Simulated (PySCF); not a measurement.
Choosing a molecule for a target property.

All species are isolated and taken at one optimised geometry, non-relativistic unless stated. Electronic properties by PySCF.

The conformers computed, where there is a choice (atom-mapped SMILES and torsion angles):
- `[CH3:1][C@H:2]([Cl:3])/[C:4](=[CH:5]/[O:6][SiH3:7])[O:8][SiH3:9]`: C1–C2–C4–C5 15°, C4–C5–O6–Si7 1°, C2–C4–O8–Si9 -32°
- `[CH3:1][CH2:2][Si:3]([SiH3:4])([SiH3:5])[C:6]([CH3:7])=[O:8]`: C1–C2–Si3–Si4 -62°, C2–Si3–C6–C7 -16°
- `[CH2:1]=[CH:2][SiH2:3][Si@H:4]([SiH3:5])[O:6][CH2:7][CH3:8]`: C1–C2–Si3–Si4 110°, C2–Si3–Si4–Si5 -56°, Si3–Si4–O6–C7 174°, Si4–O6–C7–C8 70°

The conformers of `CC[C@@H]1[SiH2]C(=O)COC1=O` and `O=CC[C@H]1COCC(=O)[SiH2]1` aren't listed.

(1) Wanted: HOMO energy below -7 eV (PBE0/pcSseg-1) and HOMO–LUMO gap above 5.5 eV (PBE0/pcSseg-1), at GFN2-xTB geometries. Which candidate meets both?
A. `C=C[SiH2][Si@H]([SiH3])OCC`
B. `O=C1[SiH2][C@@H](CC=O)COC1`
C. `CC[C@@H]1[SiH2]C(=O)COC1=O`
D. `CC[Si]([SiH3])([SiH3])C(C)=O`
E. `C[C@H](Cl)/C(=C/O[SiH3])O[SiH3]`

## Answers

(1) A. Computed values:
```csv
species,HOMO energy,HOMO–LUMO gap
C=C[SiH2][Si@H]([SiH3])OCC,-7.46 eV,6.68 eV
CC[C@@H]1[SiH2]C(=O)COC1=O,-7.22 eV,5.42 eV
CC[Si]([SiH3])([SiH3])C(C)=O,-6.69 eV,5.55 eV
C[C@H](Cl)/C(=C/O[SiH3])O[SiH3],-6.40 eV,6.19 eV
O=C1[SiH2][C@@H](CC=O)COC1,-6.18 eV,4.74 eV
```

Run times: 5 timed runs behind this (PBE0/pcSseg-1 NMR shielding; inputs of 20 to 22 atoms) took 50 s to 2.8 min of wall time each (median 67 s), on one thread of various Arm Neoverse and Intel Xeon processors. The hosts were shared with other jobs.
